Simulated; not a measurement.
The helium ion He+, configuration 2s1 (not the ground configuration).

Method: Dirac Kohn-Sham, PBE, spin-unpolarised, spherical densities, finite nucleus; Gaussian nuclear charge, rms radius 1.6755 fm; computed with a radial shooting solver on a logarithmic mesh with Libxc functionals.

Energy parts (eV):
total: -13.540
kinetic: 13.312
electron-nucleus: -26.927
Hartree: 4.118
exchange-correlation: -4.043

Orbitals (lengths in bohr, moments of r in powers of bohr; <r^-3> diverges for s and p1/2; r(max) is where P^2 peaks; r(90%) holds 90 % of the orbital's charge):
2s1/2: occ. 1; eigenvalue (eV) -10.5614; r(max) 2.598; r(90%) 4.52; <r> 2.981

The highest occupied level is 2s1/2 at -10.561 eV. The electron density at the nucleus is 0.318 e/bohr^3.

Time and hardware: the calculation behind this took 0.02 s on one thread (processor not recorded).
